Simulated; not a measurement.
Consider the redistribution: `C[O][SnH2][S]C` + `C[Se]B(F)F` → `C[O][SnH2][Se]C` + `CSB(F)F`.

Calculated with an electronic-structure code (gas phase, PBE0-D4/def2-TZVP geometries, no zero-point term in ΔE). CCSD(T)/CBS is the MP2 limit (def2-TZVPP, def2-QZVPP) plus CCSD(T) − MP2 in def2-TZVPP, frozen cores. DFT in def2-TZVPP. B3LYP here is the variant with VWN-RPA as its local correlation; programs differ in this. def2 core potentials past Kr. For Se, Sn outer-core shells are correlated without core-valence functions, which leaves a few kJ/mol of doubt a bond. Scalar relativity is left out up to krypton. One conformer a species, not always the lowest.

```json
{"level": "PBE-D4", "ΔE (kJ/mol)": "-31.2", "difference from CCSD(T)/CBS": "-0.8"}
{"level": "r2SCAN-D4", "ΔE (kJ/mol)": "-31.4", "difference from CCSD(T)/CBS": "-1.0"}
{"level": "PBE0-D4", "ΔE (kJ/mol)": "-31.8", "difference from CCSD(T)/CBS": "-1.4"}
{"level": "B3LYP-D4", "ΔE (kJ/mol)": "-32.1", "difference from CCSD(T)/CBS": "-1.7"}
{"level": "ωB97M-V", "ΔE (kJ/mol)": "-31.0", "difference from CCSD(T)/CBS": "-0.6"}
{"level": "PBE", "ΔE (kJ/mol)": "-30.2", "difference from CCSD(T)/CBS": "0.2"}
{"level": "B3LYP", "ΔE (kJ/mol)": "-30.5", "difference from CCSD(T)/CBS": "-0.1"}
{"level": "HF/def2-TZVPP", "ΔE (kJ/mol)": "-31.2", "difference from CCSD(T)/CBS": "-0.8"}
{"level": "SCS-MP2/def2-TZVPP", "ΔE (kJ/mol)": "-27.7", "difference from CCSD(T)/CBS": "2.7"}
{"level": "CCSD/def2-TZVPP", "ΔE (kJ/mol)": "-27.9", "difference from CCSD(T)/CBS": "2.5"}
{"level": "HF/def2-QZVPP", "ΔE (kJ/mol)": "-31.2", "difference from CCSD(T)/CBS": "-0.8"}
{"level": "MP2/def2-QZVPP", "ΔE (kJ/mol)": "-29.7", "difference from CCSD(T)/CBS": "0.7"}
{"level": "SCS-MP2/def2-QZVPP", "ΔE (kJ/mol)": "-29.1", "difference from CCSD(T)/CBS": "1.3"}
{"level": "HF/CBS(def2)", "ΔE (kJ/mol)": "-31.2", "difference from CCSD(T)/CBS": "-0.8"}
{"level": "MP2/CBS(def2)", "ΔE (kJ/mol)": "-30.8", "difference from CCSD(T)/CBS": "-0.4"}
{"level": "CCSD/CBS(def2)", "ΔE (kJ/mol)": "-30.5", "difference from CCSD(T)/CBS": "-0.1"}
{"level": "CCSD(T)/CBS", "ΔE (kJ/mol)": "-30.4", "difference from CCSD(T)/CBS": "0"}
```

Largest T1 diagnostic among the species: 0.013.

CCSD(T)/CBS has its own doubt, a few kJ/mol and more with outer-core shells, so smaller differences from it don't rank the levels.

Wall-clock times of runs on species here (8 to 13 atoms): PBE-D4/def2-TZVPP single point (4 runs), 2 to 4.5 s each on 2 to 4 threads, plus one NVIDIA H100 GPU for 2 of the runs; r2SCAN-D4/def2-TZVPP single point (4 runs), 3.6 to 5.5 s each on 2 to 4 threads, plus one NVIDIA H100 GPU for 2 of the runs; CCSD(T)/def2-TZVPP single point (4 runs), 2.3 s to 2.2 min each on 2 to 4 threads, plus one NVIDIA H100 GPU for 3 of the runs; PBE0-D4/def2-TZVP vibrational analysis (2 runs), 29 s to 1.8 min each on 2 to 4 threads, plus one NVIDIA H100 GPU for one of the runs. They ran on AMD EPYC 7R13 or Arm Neoverse V1. The hosts and some GPUs were shared, so the times are rough. The program was a development build.
